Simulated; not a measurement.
Species: Po XLVII. Configuration: [Kr] 4d2.

Calculated with a radial shooting solver on a logarithmic mesh with Libxc functionals: Dirac Kohn-Sham, PBE, spin-unpolarised, spherical densities, finite nucleus; open shells fill j = l - 1/2 first; Fermi nuclear charge, rms radius 5.5628 fm.

Energy parts (hartree):
total: -20791.9953
kinetic: 24650.4480
electron-nucleus: -49445.8546
Hartree: 4318.5244
exchange-correlation: -315.1131

Orbitals (lengths in bohr, moments of r in powers of bohr; <r^-3> diverges for s and p1/2; r(max) is where P^2 peaks):
orbital	occ.	eigenvalue (hartree)	<r^-3>	<r^2>	r(max)	<1/r>	small-component weight
1s1/2	2	-3502.611	-	0.0003358	0.009480	105.1	1.03e-01
2s1/2	2	-700.1861	-	0.005013	0.05547	26.13	2.39e-02
2p1/2	2	-676.6855	-	0.003512	0.04041	26.09	2.41e-02
2p3/2	4	-586.3543	25500	0.004685	0.04834	20.53	2.10e-02
3s1/2	2	-230.5239	-	0.03172	0.1553	9.698	8.29e-03
3p1/2	2	-220.0754	-	0.02868	0.1444	9.608	8.23e-03
3p3/2	4	-199.1982	6285	0.03452	0.1600	8.159	7.38e-03
3d3/2	4	-182.4107	1106	0.02607	0.1238	8.041	7.23e-03
3d5/2	6	-177.9647	894.5	0.02762	0.1280	7.724	7.01e-03
4s1/2	2	-106.1150	-	0.1276	0.3316	4.592	3.56e-03
4p1/2	2	-101.5186	-	0.1253	0.3263	4.516	3.49e-03
4p3/2	4	-94.80406	2084	0.1434	0.3513	4.023	3.22e-03
4d3/2	2	-87.58224	361.7	0.1348	0.3339	3.904	3.07e-03
4d5/2	0	-86.16286	289.4	0.1398	0.3407	3.796	3.01e-03

The highest occupied level is 4d3/2 at -2383.2 eV. The density falls to 0.001 e/bohr^3 at r = 0.92 bohr. The electron density at the nucleus is 3.22e+06 e/bohr^3. Summed over all electrons, <r^2> = 1.914 bohr^2, which gives a Langevin (diamagnetic) susceptibility term of -1.52 x 10^-6 cm^3/mol.

Cost: the run behind this took 0.1 s of wall time on one thread (processor not recorded).
